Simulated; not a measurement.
Total energies of `FC(F)(F)c1ccc(-c2ccc(-c3ccc(-c4ccc(-c5ccc(-c6ccc(C(F)(F)F)nc6)nc5)nc4)nc3)nc2)nc1` from the program at PBE-D4/def2-SVP, gas phase (1 Eh = 27.2114 eV = 2625.5 kJ/mol). The reference geometry is relaxed at r2SCAN-D4/def2-SVP.

```csv
state,geometry,energy (Eh)
charge 0 singlet,reference,-2153.94846
charge 1 doublet,reference,-2153.68665
charge -1 doublet,reference,-2154.02604
free F atom (doublet),–,-99.53976
free C atom (triplet),–,-37.75124
free N atom (quartet),–,-54.46658
free H atom (doublet),–,-0.49863
```

Single mean-field runs in def2-SVP are fitted with def2-universal-jkfit.

Question: Work out the vertical ionisation energy to the doublet.

Answer: E(charge 1 doublet) − E(charge 0 singlet) = -2153.68665 − (-2153.94846) = 0.26181 Eh = 7.12 eV. For comparison, −ε of the highest occupied level is 5.61 eV at this level, 1.51 eV less.

Question: Work out the vertical electron affinity, to the doublet.

Answer: E(charge 0 singlet) − E(charge -1 doublet) = -2153.94846 − (-2154.02604) = 0.07758 Eh = 2.11 eV. The basis lacks diffuse functions, which makes affinities too small.

Question: Give the fundamental gap IE − EA, the Mulliken electronegativity (IE + EA)/2 and the hardness (IE − EA)/2.

Answer: From the values in Eh: IE − EA = 0.26181 − 0.07758 = 0.18423 Eh = 5.01 eV; (IE + EA)/2 = 4.62 eV; (IE − EA)/2 = 2.51 eV. The HOMO–LUMO gap of the same run is 2.23 eV, 2.78 eV smaller than the fundamental gap.

Question: What is the binding energy per atom against free atoms?

Answer: Atoms: 6 × (-99.53976) + 32 × (-37.75124) + 6 × (-54.46658) + 18 × (-0.49863) = -2141.05306 Eh. Binding: -2141.05306 − (-2153.94846) = 12.89540 Eh = 350.90 eV, or 5.66 eV for each of 62 atoms (no zero-point energy, no counterpoise term).

At PBE-D4/def2-SVP the gap within one spin of the charge 1 doublet nearly closes, so an electron or hole may be smeared out by delocalisation error.

Cost: 3 timed runs behind this (PBE-D4/def2-SVP single point; inputs of 62 atoms) took 11 to 20 s of wall time each, on one NVIDIA H100 GPU, with 2 threads of AMD EPYC 7R13. Launch command: `dft run in.yaml --threads 2 --pin off --events-out ev --progress --plain --max-ram 32768MiB --backend cuda --devices 0, --max-vram 18GiB`. The hosts and some GPUs were shared, so the times are rough. The program was a development build.
